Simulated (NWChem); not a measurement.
```
         SMILES         formula  geometry optimised at
-  ------------  --------------  ---------------------
A  [NH2][Cd][I]          CdNH2I          PBE0/def2-SVP
B    [NH2][PbH]  PbNH3, singlet          PBE0/def2-SVP
C  [F][SnH2][F]          SnH2F2          PBE0/def2-SVP
D     [ZnH][Br]           ZnHBr    PBE-D3(BJ)/def2-SVP
```

Question: Rank by lowest singlet excitation energy, lowest first, as NWChem gives it at LRC-wPBEh/def2-SVP, TDA; def2 core potentials past Kr. Flexible species stand in one conformer each, which need not be the lowest.

Answer: B (3.54 eV), A (4.70 eV), D (6.68 eV), C (7.70 eV)
